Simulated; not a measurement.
Reaction: BH3S (SMILES BS) → BH2S (SMILES B[S], doublet) + H (doublet) (the H-S bond breaks)
Each species at its own B3LYP-D3(BJ)/def2-TZVP minimum.

Total energies in hartree. UHF or UKS for unpaired electrons; spin-orbit terms are left out. Cores are frozen in correlated methods. No relativity. Where a partner has so few electrons that a lower coupled-cluster level is exact, that level stands in.

```csv
species,HF/cc-pV(T+d)Z,CCSD(T)/cc-pV(T+d)Z,HF/cc-pV(Q+d)Z,CCSD(T)/cc-pV(Q+d)Z,CCSDT(Q)/cc-pV(T+d)Z
1: BH3S (SMILES BS),-424.00292,-424.33572,-424.00818,-424.36088,-424.33740
"2: BH2S (SMILES B[S], doublet)",-423.39912,-423.69611,-423.40412,-423.71909,-423.69816
3: H (doublet),-0.49981,-0.49981,-0.49995,-0.49995,-0.49981
```

Work out the bond dissociation energy (enthalpy at 298 K, B3LYP-D3(BJ) rigid-rotor harmonic-oscillator terms) in kcal/mol: take Hartree-Fock from cc-pV(Q+d)Z, extrapolate the CCSD(T) correlation energy as X^-3 (X = 3, 4), and add CCSDT(Q) - CCSD(T) in cc-pV(T+d)Z. The further terms named in the bracket sum to -0.00846 hartree. 1 hartree = 627.51 kcal/mol.


Species 1: correlation (64·(-0.35270) - 27·(-0.33280))/37 = -0.36722; step -0.00168; E1 = -424.00818 + (-0.36722) + (-0.00168) = -424.37708
Species 2: correlation (64·(-0.31497) - 27·(-0.29699))/37 = -0.32809; step -0.00205; E2 = -423.40412 + (-0.32809) + (-0.00205) = -423.73426
Species 3: correlation (64·(0.00000) - 27·(0.00000))/37 = 0.00000; step +0.00000; E3 = -0.49995 + (0.00000) + (+0.00000) = -0.49995
-1·E1 +1·E2 +1·E3 -0.00846 = 0.13441 hartree = 84.3 kcal/mol.
